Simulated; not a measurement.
A nudged elastic band was laid between two geometries of ClF3H2NTa + H2 (10 atoms, charge 0, multiplicity 1).

Computed with an electronic-structure code, RKS BHLYP-D4/def2-SVP.

- movable images: 7
- climbing image: yes
- spring: 5.0 eV/Å²
- optimiser: quadratic models (default)
- start path: through a guess of the saddle point
- force threshold: 0.03 eV/Å
- iteration limit: 60
- end points: relaxed

Image 0:

```xyz
10
Properties=species:S:1:pos:R:3
Ta -0.013 -0.359 0.131
N 1.923 -0.217 0.056
H 2.513 -0.188 0.875
H 2.444 -0.206 -0.809
F 0.205 -0.391 1.999
F 0.061 -0.434 -1.747
Cl -1.211 1.615 0.158
F -0.835 -2.035 0.181
H 1.543 3.100 -1.363
H 2.129 2.717 -1.086
```

Image 8:

```xyz
10
Properties=species:S:1:pos:R:3
Ta -0.087 0.448 -0.100
N 2.214 0.161 -0.216
H 2.445 -0.769 0.118
H 2.552 0.252 -1.167
F 0.313 1.117 1.614
F -0.017 -0.132 -1.890
Cl -2.293 1.101 -0.125
F 0.242 -1.330 0.502
H 0.682 1.915 -0.696
H 2.708 0.838 0.354
```

What changes between the two ends?

Bonds broken: H9–H10. Bonds formed: Ta1–H9, N2–H10. ClF3H2NTa + H2 becomes ClF3H4NTa.

Give the energies along the band, and the barrier.

The run converged. The highest image is number 4 of 0 to 8, 26.9 kcal/mol above the first end and 34.1 kcal/mol above the last; the last end lies 7.2 kcal/mol below the first. A vibrational analysis at the climbing image gives one clearly imaginary mode, 1436i cm⁻¹: a first-order saddle point. The orbitals stay closed-shell, which can raise the energy where a bond breaks towards radicals; this wasn't checked here.

```tsv
image	path coordinate (Å)	energy (kcal/mol)	H9–H10 (Å)	Ta1–H9 (Å)	N2–H10 (Å)
0	0.00	0.0	0.75	4.08	3.15
1	0.99	-0.1	0.75	3.92	3.05
2	1.98	2.5	0.75	3.21	2.70
3	2.97	5.5	0.76	2.47	2.35
4	3.96	26.9	1.03	1.96	1.34
5	4.75	4.3	1.73	1.81	1.02
6	5.54	-5.6	2.14	1.76	1.01
7	6.32	-6.9	2.35	1.76	1.01
8	7.11	-7.2	2.52	1.76	1.01
```

What is the geometry of the highest image?


```xyz
10
Properties=species:S:1:pos:R:3
Ta 0.093 0.194 -0.110
N 2.190 0.014 -0.179
H 2.758 -0.059 0.653
H 2.688 -0.233 -1.022
F 0.510 0.389 1.708
F 0.356 0.003 -1.957
Cl -1.804 1.525 -0.172
F -0.772 -1.450 0.100
H 0.971 1.936 -0.332
H 1.769 1.281 -0.295
```

What are the harmonic wavenumbers there?

1436i, 106, 118, 151, 189, 197, 230, 279, 394, 464, 576, 647, 660, 694, 696, 727, 727, 1148, 1541, 1547, 1786, 1935, 3642, 3762 cm⁻¹.

The band took 18 iterations and of the order of 21 core-minutes.

Time of the run: 5.6 min on 4 threads of AMD EPYC 7R43 64-Core Processor (Zen 3), with other jobs on the host, peak memory 0.37 GiB.
